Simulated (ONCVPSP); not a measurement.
# LDA (Perdew-Wang 92) ONCV dataset for Sr (Z = 38), scalar-relativistic all-electron reference.

- Element: Sr
- Generator: ONCVPSP 4.0.1
- Type: optimised norm-conserving Vanderbilt (ONCV)
- Functional: LDA (Perdew-Wang 92)
- Relativity: scalar-relativistic
- Frozen core: [Ar] 3d10
- Valence charge: 10
- Reference configuration: 4s2 4p6 5s2
- Partial waves: 4s+5s: rc 2.20 bohr, ncon 4, nbas 8, qcut 7.2 1/bohr, 2 projectors; 4p: rc 1.60 bohr, ncon 4, nbas 8, qcut 5.2 1/bohr, 2 projectors, debl 1.2 Ha; d scattering state at 0.42 Ha: rc 1.60 bohr, ncon 5, nbas 10, qcut 6.4 1/bohr, local
- Local potential: the d channel
- Core correction: Teter function, fcfact 1.9, rcfact 1.55

In the d channel the program set the typed energies aside and used 0.050 Ha.

All-electron outer shells of the reference configuration (LDA (PZ), scalar-relativistic, ld1.x):

```tsv
shell	level (eV)	outermost node (bohr)	outermost maximum (bohr)
4s	-40.91	0.59	1.19
4p	-22.85	0.61	1.32
5s	-3.64	1.65	3.62
```

(1) Estimate the cutoffs (Ha) at which the residual kinetic energy of the hardest occupied pseudo-wave falls to 1 and 0.1 mHa per electron.

(2) What does a ghost test show?

(3) Tests: 4s2 4p6 5s1; 4s2 4p6 5s0; 4s2 4p6 5s1.5; 4s2 4p6 4d1 5s0. Which has the largest error in its energy relative to the reference configuration, and how large is it?

Results:

(1) 14 Ha and 70 Ha.

(2) No bound ghost flagged; no localised positive-energy state flagged.

(3) 4s2 4p6 4d1 5s0, with -5.5 meV (all-electron minus pseudo) on +7.86 eV.

Timing: the ONCVPSP run behind this took 5.7 s (wall time) on one thread (processor not recorded).
